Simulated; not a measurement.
Values are calculated unless marked as measured or tabulated.
Lr8+, 95 electrons, occupied as [Rn] 5f9.

Code: a radial shooting solver on a logarithmic mesh with Libxc functionals. Model: scalar-relativistic Kohn-Sham, LDA (Slater exchange, Perdew-Wang correlation), spin-polarised, spherical densities, finite nucleus; open shells are filled with parallel spins first (spin-orbit coupling, left out, can overturn this in heavy ions); Fermi nuclear charge, rms radius 5.95 fm (estimated from 0.836 A^(1/3) + 0.57 fm).

Energy parts (eV):
| part | energy |
|---|---|
| total | -1019260.98 |
| kinetic | 1266663.41 |
| electron-nucleus | -2630897.29 |
| Hartree | 360183.50 |
| exchange-correlation | -15210.61 |

Orbitals (lengths in bohr, moments of r in powers of bohr; <r^-3> diverges for s and p1/2; r(90%) holds 90 % of the orbital's charge):
| orbital | occ. | eigenvalue (eV) | <r^-3> | r(90%) | <1/r> |
|---|---|---|---|---|---|
| 1s down | 1 | -153772.2 | - | 0.0215 | 152.9 |
| 1s up | 1 | -153772.2 | - | 0.0215 | 152.9 |
| 2s up | 1 | -30199.43 | - | 0.0754 | 36.11 |
| 2s down | 1 | -30199.36 | - | 0.0754 | 36.11 |
| 2p up | 3 | -23961.38 | 78050 | 0.0761 | 27.98 |
| 2p down | 3 | -23961.31 | 78050 | 0.0761 | 27.98 |
| 3s up | 1 | -7992.032 | - | 0.183 | 13.13 |
| 3s down | 1 | -7991.033 | - | 0.183 | 13.13 |
| 3p up | 3 | -6303.204 | 19810 | 0.197 | 10.89 |
| 3p down | 3 | -6302.144 | 19810 | 0.196 | 10.89 |
| 3d up | 5 | -5086.177 | 1955 | 0.186 | 9.950 |
| 3d down | 5 | -5085.302 | 1955 | 0.186 | 9.951 |
| 4s up | 1 | -2263.061 | - | 0.380 | 5.762 |
| 4s down | 1 | -2262.330 | - | 0.380 | 5.761 |
| 4p up | 3 | -1713.870 | 5528 | 0.421 | 4.887 |
| 4p down | 3 | -1713.187 | 5528 | 0.420 | 4.887 |
| 4d up | 5 | -1250.375 | 508.0 | 0.444 | 4.402 |
| 4d down | 5 | -1249.619 | 508.0 | 0.444 | 4.402 |
| 4f up | 7 | -790.8939 | 118.1 | 0.443 | 4.062 |
| 4f down | 7 | -789.8540 | 118.1 | 0.443 | 4.063 |
| 5s up | 1 | -634.0410 | - | 0.751 | 2.697 |
| 5s down | 1 | -631.1323 | - | 0.750 | 2.702 |
| 5p up | 3 | -454.6225 | 1491 | 0.859 | 2.277 |
| 5p down | 3 | -451.1461 | 1498 | 0.858 | 2.281 |
| 5d up | 5 | -291.4247 | 118.5 | 0.995 | 1.937 |
| 5d down | 5 | -287.6738 | 118.9 | 0.996 | 1.939 |
| 6s up | 1 | -190.3861 | - | 1.53 | 1.231 |
| 6s down | 1 | -187.6079 | - | 1.54 | 1.222 |
| 6p up | 3 | -140.4782 | 321.1 | 1.83 | 1.007 |
| 5f up | 7 | -138.8165 | 18.47 | 1.30 | 1.501 |
| 6p down | 3 | -138.5117 | 312.7 | 1.84 | 0.9972 |
| 5f down | 2 | -135.2329 | 18.34 | 1.31 | 1.495 |

The highest occupied level is 5f down at -135.23 eV. For comparison, the ionisation energy in NIST's Atomic Spectra Database is 143 eV (theoretical). In exact Kohn-Sham theory the highest level is minus the ionisation energy, but local and semilocal functionals leave it too shallow, through self-interaction and a potential that decays too fast; potentials with the right tail come closer. The density falls to 0.001 e/bohr^3 at r = 2.69 bohr. Summed over all electrons, <r^2> = 33.81 bohr^2, which gives a Langevin (diamagnetic) susceptibility term of -26.8 x 10^-6 cm^3/mol. The spin density at the nucleus is -28.2 e/bohr^3 (1s 0.0, 2s -9.0, 3s -36.4, 4s 24.8, 5s -106.5, 6s 98.8). Spin moment in Bohr magnetons: 5.

Time and hardware: the calculation behind this took 0.33 s on one thread (processor not recorded).
